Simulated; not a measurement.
The tennessine ion Ts29+ is in [Hg] 5f(5/2: 6, 7/2: 2). Calculated with a radial shooting solver on a logarithmic mesh with Libxc functionals: Dirac Kohn-Sham, relativistic LDA (MacDonald-Vosko exchange, VWN5 correlation), spin-unpolarised, spherical densities, finite nucleus; Fermi nuclear charge, rms radius of each element as measured or else 0.836 A^(1/3) + 0.57 fm. Sub-shells are occupied by j as written (lower j first in brackets). One electron is removed from 5f5/2, 5f7/2, 5d5/2, 6s1/2 in turn, with full relaxation. Which removal costs least, and what does each cost?

Answer. 5f7/2 839.94 eV; 5f5/2 851.82 eV; 6s1/2 859.19 eV; 5d5/2 1069.5 eV. The 5f7/2 electron leaves first.

Cost: 5 timed runs behind this took 0.21 to 0.22 s of wall time each (median 0.22 s), on one thread (processor not recorded).
